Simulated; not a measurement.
Results of a calculation; reference values are marked as such.
Pa58+, 33 electrons, occupied as [Ar] 3d10 4s2 4p3 (the NIST ground configuration). Level of theory: non-relativistic Kohn-Sham, LB94 model potential, spin-polarised, spherical densities, point nucleus; open shells are filled with parallel spins first (spin-orbit coupling, left out, can overturn this in heavy ions); relativity is left out, which matters for an element this heavy (a radial shooting solver on a logarithmic mesh with Libxc functionals).

Normalised radial functions P(r) = r R(r), r in bohr:

r,3d up,4s down
0.0007903,0.0000,0.1248
0.001124,0.0001,0.1720
0.001611,0.0002,0.2354
0.002309,0.0005,0.3155
0.003309,0.0015,0.4097
0.004705,0.0040,0.5048
0.006744,0.0111,0.5787
0.009666,0.0299,0.5795
0.01374,0.0763,0.4401
0.0197,0.1886,0.0896
0.02824,0.4340,-0.4439
0.04047,0.9031,-0.9050
0.05755,1.6159,-0.8006
0.08249,2.4225,0.1834
0.1182,2.7945,1.2852
0.1681,2.2766,0.8241
0.241,1.1287,-1.2507
0.3454,0.2782,-2.1127
0.495,0.0254,-0.9613
0.7039,0.0006,-0.1321
1.009,0.0000,-0.0035

3d up: eigenvalue -6708.0 eV, 0 radial nodes, <r> = 0.139 bohr, 90 % of the charge inside 0.213 bohr. 4s down: eigenvalue -3751.5 eV, 3 radial nodes at r = 0.0211, 0.0783, 0.196 bohr, <r> = 0.325 bohr, 90 % of the charge inside 0.457 bohr.

Run time: the calculation behind this took 0.12 s of wall time on one thread (processor not recorded).
